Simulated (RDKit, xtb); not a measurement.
Species: sum formula SiOCl$_{2}$, charge 0, multiplicity 1. SMILES: [Si](Cl)(Cl)=O

Atoms: Si1, O2, Cl3, Cl4. Bonds: Si1-O2, Si1-Cl3, Si1-Cl4.

Optimised bond lengths (Å) and angles (degrees) at several levels: UFF with RDKit; GFN1-xTB with xtb; GFN2-xTB with xtb.

```csv
coordinate,UFF,GFN1-xTB,GFN2-xTB
Si1-O2,1.531,1.510,(withheld)
Si1-Cl3,2.094,1.989,(withheld)
O2-Si1-Cl3,120.0,123.1,(withheld)
Cl3-Si1-Cl4,120.0,113.8,(withheld)
```

### Question
Some entries are withheld; supply them.

### Answer

- Si1-O2, GFN2-xTB: 1.503
- Si1-Cl3, GFN2-xTB: 1.981
- O2-Si1-Cl3, GFN2-xTB: 124.7
- Cl3-Si1-Cl4, GFN2-xTB: 110.5
